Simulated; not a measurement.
Nudged elastic band run: CH₆GaO

Input:

```yaml
crystal:
  periodic: [false, false, false]
  atoms:
    - { symbol: Ga, position_ang: [-0.164212, -0.166755, -0.18496] }
    - { symbol: H, position_ang: [0.048004, -0.150548, 1.372241] }
    - { symbol: O, position_ang: [1.296349, -0.380769, -1.200079] }
    - { symbol: H, position_ang: [2.119842, -0.489458, -0.714623] }
    - { symbol: C, position_ang: [-1.815944, 0.021387, -1.207683] }
    - { symbol: H, position_ang: [-2.486028, -0.832039, -1.014676] }
    - { symbol: H, position_ang: [-2.358275, 0.936242, -0.921015] }
    - { symbol: H, position_ang: [-1.592632, 0.057779, -2.28405] }
    - { symbol: H, position_ang: [0.531695, 0.052264, 4.294244] }
magnetization:
  spin_polarized: true
  initial_magnetization: 1
basis:
  gaussian: { orbitals: def2-SVP }
hamiltonian:
  xc: pbe0
  dispersion: d4
neb:
  order_check: false
  images: 7
  f_tol: 0.05
  max_iterations: 60
  final_atoms:
    - { symbol: Ga, position_ang: [-0.06473994, -1.06871046, -0.56532289] }
    - { symbol: H, position_ang: [-0.2873149, -0.09669433, 2.41957005] }
    - { symbol: O, position_ang: [1.44070883, -0.18982189, -1.02680182] }
    - { symbol: H, position_ang: [2.2641705, -0.65794752, -0.85435974] }
    - { symbol: C, position_ang: [-1.72183294, -0.02649838, -0.95519627] }
    - { symbol: H, position_ang: [-2.48579139, -0.656136, -1.43204044] }
    - { symbol: H, position_ang: [-2.12784947, 0.3715963, -0.01320064] }
    - { symbol: H, position_ang: [-1.44115858, 0.80461213, -1.61987597] }
    - { symbol: H, position_ang: [0.00260691, 0.56770314, 2.18662672] }
  initial_path:
    images:
      - { positions_ang: [[-0.164212, -0.166755, -0.18496], [0.048004, -0.150548, 1.372241], [1.296349, -0.380769, -1.200079], [2.119842, -0.489458, -0.714623], [-1.815944, 0.021387, -1.207683], [-2.486028, -0.832039, -1.014676], [-2.358275, 0.936242, -0.921015], [-1.592632, 0.057779, -2.28405], [0.531695, 0.052264, 4.294244]] }
      - { positions_ang: [[-0.12315058, -0.12536664, -0.13858741], [0.03597966, -0.11536033, 1.48430826], [1.35981074, -0.28499733, -1.12364795], [2.0522996, -0.60433774, -0.7993994], [-1.79060726, 0.01710453, -1.1531559], [-2.43330539, -0.85579404, -0.95220944], [-2.34828548, 0.92287666, -0.86077727], [-1.57267345, 0.05836272, -2.23293972], [0.39873115, 0.03561516, 3.91580783]] }
      - { positions_ang: [[-0.08208917, -0.08397828, -0.09221483], [0.02395531, -0.08017266, 1.59637552], [1.42327249, -0.18922565, -1.04721691], [1.98475721, -0.71921747, -0.8841758], [-1.76527052, 0.01282205, -1.0986288], [-2.38058278, -0.87954908, -0.88974289], [-2.33829595, 0.90951133, -0.80053953], [-1.55271489, 0.05894643, -2.18182943], [0.26576731, 0.01896633, 3.53737167]] }
      - { positions_ang: [[-0.04102775, -0.04258992, -0.04584224], [0.01193097, -0.04498499, 1.70844278], [1.48673423, -0.09345398, -0.97078586], [1.91721481, -0.83409721, -0.9689522], [-1.73993379, 0.00853958, -1.0441017], [-2.32786017, -0.90330413, -0.82727633], [-2.32830643, 0.89614599, -0.7403018], [-1.53275634, 0.05953015, -2.13071915], [0.13280346, 0.00231749, 3.1589355]] }
      - { positions_ang: [[3.367e-05, -0.00120155, 0.00053035], [-9.337e-05, -0.00979731, 1.82051004], [1.55019597, 0.00231769, -0.89435481], [1.84967242, -0.94897694, -1.0537286], [-1.71459705, 0.00425711, -0.9895746], [-2.27513756, -0.92705917, -0.76480978], [-2.31831691, 0.88278066, -0.68006407], [-1.51279779, 0.06011387, -2.07960887], [-0.00016038, -0.01433134, 2.78049933]] }
      - { positions_ang: [[-0.01615974, -0.26807878, -0.14093296], [-0.07189875, -0.03152157, 1.97027504], [1.52282419, -0.0457172, -0.92746656], [1.95329694, -0.87621959, -1.00388638], [-1.71640602, -0.00343176, -0.98098002], [-2.32780102, -0.85932838, -0.93161744], [-2.27070005, 0.75498457, -0.51334821], [-1.49488799, 0.24623843, -1.96467564], [0.00053144, 0.13117728, 2.63203118]] }
      - { positions_ang: [[-0.03235314, -0.53495601, -0.28239627], [-0.14370414, -0.05324582, 2.12004005], [1.4954524, -0.0937521, -0.96057832], [2.05692146, -0.80346223, -0.95404417], [-1.71821499, -0.01112064, -0.97238544], [-2.38046448, -0.79159758, -1.09842511], [-2.22308319, 0.62718848, -0.34663235], [-1.47697818, 0.432363, -1.84974242], [0.00122326, 0.2766859, 2.48356303]] }
      - { positions_ang: [[-0.04854654, -0.80183323, -0.42385958], [-0.21550952, -0.07497007, 2.26980505], [1.46808061, -0.14178699, -0.99369007], [2.16054598, -0.73070488, -0.90420196], [-1.72002397, -0.01880951, -0.96379085], [-2.43312793, -0.72386679, -1.26523277], [-2.17546633, 0.49939239, -0.1799165], [-1.45906838, 0.61848757, -1.73480919], [0.00191508, 0.42219452, 2.33509487]] }
      - { positions_ang: [[-0.06473994, -1.06871046, -0.56532289], [-0.2873149, -0.09669433, 2.41957005], [1.44070883, -0.18982189, -1.02680182], [2.2641705, -0.65794752, -0.85435974], [-1.72183294, -0.02649838, -0.95519627], [-2.48579139, -0.656136, -1.43204044], [-2.12784947, 0.3715963, -0.01320064], [-1.44115858, 0.80461213, -1.61987597], [0.00260691, 0.56770314, 2.18662672]] }
```

Run as:

```bash
$ dft run input.yaml --threads 4 --pin off --max-ram 5120MiB --backend cpu --events-out ev --progress --plain --runs-dir out
```

Output, in part (warnings, iteration lines, the closing report on the highest movable image, with atoms numbered from 0):

```
NEB end point (image 0): max|allowed force component| = 2.026e-2 eV/Å (the criterion of neb.relax_end_points is 1.000e-2)
NEB end point (image 8): max|allowed force component| = 1.844e-2 eV/Å (the criterion of neb.relax_end_points is 1.000e-2)
NEB iter   1: max|band force component| = 1.512e1 eV/Å  barrier→ = 1.9432 eV  barrier← = 2.9415 eV  Δτ_max = 0.2000 Å  (256 SCF iters)
NEB iter   2: max|band force component| = 1.786e0 eV/Å  barrier→ = 0.1529 eV  barrier← = 1.1512 eV  Δτ_max = 0.2000 Å  (226 SCF iters)
NEB iter   3: max|band force component| = 1.449e0 eV/Å  barrier→ = 0.0544 eV  barrier← = 1.0527 eV  Δτ_max = 0.2000 Å  (223 SCF iters)
NEB iter   4: max|band force component| = 1.208e0 eV/Å  barrier→ = 0.0383 eV  barrier← = 1.0366 eV  Δτ_max = 0.1992 Å  (219 SCF iters)
NEB iter   5: max|band force component| = 1.167e0 eV/Å  barrier→ = 0.0831 eV  barrier← = 1.0814 eV  Δτ_max = 0.1968 Å  (217 SCF iters)
NEB iter   6: max|band force component| = 1.727e0 eV/Å  barrier→ = 0.0330 eV  barrier← = 1.0314 eV  Δτ_max = 0.1007 Å  (214 SCF iters)
NEB iter   7: max|band force component| = 1.134e0 eV/Å  barrier→ = 0.0283 eV  barrier← = 1.0266 eV  Δτ_max = 0.1005 Å  (205 SCF iters)
NEB iter   8: max|band force component| = 5.727e-1 eV/Å  barrier→ = 0.0241 eV  barrier← = 1.0224 eV  Δτ_max = 0.1485 Å  (206 SCF iters)
NEB iter   9: max|band force component| = 1.957e-1 eV/Å  barrier→ = 0.0204 eV  barrier← = 1.0187 eV  CI = image 2  Δτ_max = 0.1012 Å  (212 SCF iters)
NEB iter  10: max|band force component| = 1.837e-1 eV/Å  barrier→ = 0.0249 eV  barrier← = 1.0232 eV  CI = image 2  Δτ_max = 0.0829 Å  (205 SCF iters)
NEB iter  11: max|band force component| = 2.393e-1 eV/Å  barrier→ = 0.0239 eV  barrier← = 1.0222 eV  CI = image 2  Δτ_max = 0.0417 Å  (210 SCF iters)
NEB iter  12: max|band force component| = 6.266e-1 eV/Å  barrier→ = 0.0233 eV  barrier← = 1.0217 eV  CI = image 2  Δτ_max = 0.0208 Å  (198 SCF iters)
NEB iter  13: max|band force component| = 7.340e-2 eV/Å  barrier→ = 0.0231 eV  barrier← = 1.0214 eV  CI = image 2  Δτ_max = 0.0416 Å  (189 SCF iters)
NEB iter  14: max|band force component| = 3.639e-2 eV/Å  barrier→ = 0.0227 eV  barrier← = 1.0210 eV  CI = image 2  Δτ_max = 0.0000 Å  (405 SCF iters)
Total energy: -55538.37290243 eV, -2040.9975589030 hartree
Atom 0 at    -0.128609    -0.143445    -0.063308 Å, force     0.000277    -0.005184     0.017793 eV/Å
Atom 1 at     0.099916    -0.077252     1.509430 Å, force    -0.004779     0.000814    -0.015071 eV/Å
Atom 2 at     1.317404    -0.430081    -1.079436 Å, force    -0.000096     0.002372    -0.018048 eV/Å
Atom 3 at     2.147313    -0.532135    -0.604055 Å, force    -0.001840     0.000891     0.013153 eV/Å
Atom 4 at    -1.793441     0.033327    -1.070207 Å, force     0.003166    -0.002740     0.000562 eV/Å
Atom 5 at    -2.408297    -0.871848    -0.941580 Å, force     0.001592     0.001900     0.003680 eV/Å
Atom 6 at    -2.387528     0.889846    -0.718147 Å, force    -0.000828     0.002578    -0.001477 eV/Å
Atom 7 at    -1.574984     0.156801    -2.140526 Å, force     0.000337     0.000182    -0.000994 eV/Å
Atom 8 at     0.307025     0.022889     3.247228 Å, force     0.002171    -0.000812     0.000403 eV/Å
Dipole moment:    -0.068470     0.013290     0.136972 e Å
```

It converged. A vibrational analysis at the climbing image gives one clearly imaginary mode, 301i cm⁻¹: a first-order saddle point.

Final band (atoms are numbered from 1 in the order of the input):

| image | path coordinate (Å) | energy (eV) | Ga1–H2 (Å) | H2–H9 (Å) |
| --- | --- | --- | --- | --- |
| 0 | 0.00 | 0.000 | 1.57 | 2.97 |
| 1 | 0.61 | 0.005 | 1.57 | 2.41 |
| 2 | 1.22 | 0.023 | 1.59 | 1.75 |
| 3 | 2.01 | -0.864 | 2.42 | 0.79 |
| 4 | 2.80 | -0.969 | 3.02 | 0.76 |
| 5 | 3.59 | -0.980 | 3.29 | 0.76 |
| 6 | 4.39 | -0.984 | 3.21 | 0.76 |
| 7 | 5.18 | -0.991 | 3.14 | 0.76 |
| 8 | 5.97 | -0.998 | 3.15 | 0.76 |

Time of the run: 2.8 min on 4 threads of Arm Neoverse V1, with other jobs on the host, peak memory 0.26 GiB.
